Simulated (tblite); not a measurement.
What does the GFN2-xTB structure of `C=C(C=O)[SiH2]S[SiH3]` look like in three dimensions?

```
atom  x, y, z in Å
C1    -2.103   -0.935    1.082
C2    -1.651    0.105    0.384
C3    -2.542    1.138   -0.125
O4    -2.131    2.081   -0.759
Si5    0.133    0.489   -0.098
S6     1.288   -1.129    0.731
Si7    3.286   -0.621    0.149
H8    -1.432   -1.693    1.452
H9    -3.154   -1.058    1.304
H10   -3.620    1.020    0.094
H11    0.588    1.734    0.510
H12    0.303    0.475   -1.546
H13    3.619    0.673    0.730
H14    4.071   -1.710    0.701
H15    3.339   -0.561   -1.306
```

Any rigid rotation of these coordinates is as good. Atoms count from 1 in this order. The C–C distances run from 1.332 Å (C1=C2, drawn double) to 1.456 Å (C2–C3, drawn single), a spread of 0.124 Å. The 7 heavy atoms lie in one plane (0.001 Å rms). Si5 (SiH2 silicon) is distorted tetrahedral (angles from 104.8° to 112.7°). Si7 (SiH3 silicon) is distorted tetrahedral (angles from 102.9° to 113.0°).

Bonds between heavy atoms (Å): C1=C2 1.332, C2–C3 1.456, C3=O4 1.208, C2–Si5 1.887, Si5–S6 2.154, S6–Si7 2.142.

Structure optimised with GFN2-xTB, isolated species.

Point group: Cs (every atom within 0.08 Å of its image). Its GFN2-xTB frequencies are all real (lowest 36 cm⁻¹). One conformer, not necessarily the lowest (C1–C2–C3–O4 180°, C1–C2–Si5–S6 0°, C2–Si5–S6–Si7 180°). 3 starts were optimised and ended at 0.00, 0.27 and 3.84 kcal/mol (GFN2-xTB); the lowest of these is shown.

The run took 1.4 s wall on one thread, Intel Xeon at 2.50 GHz (x86_64), shared host. This is the geometry optimisation.

The numbers are calculated, not measured.
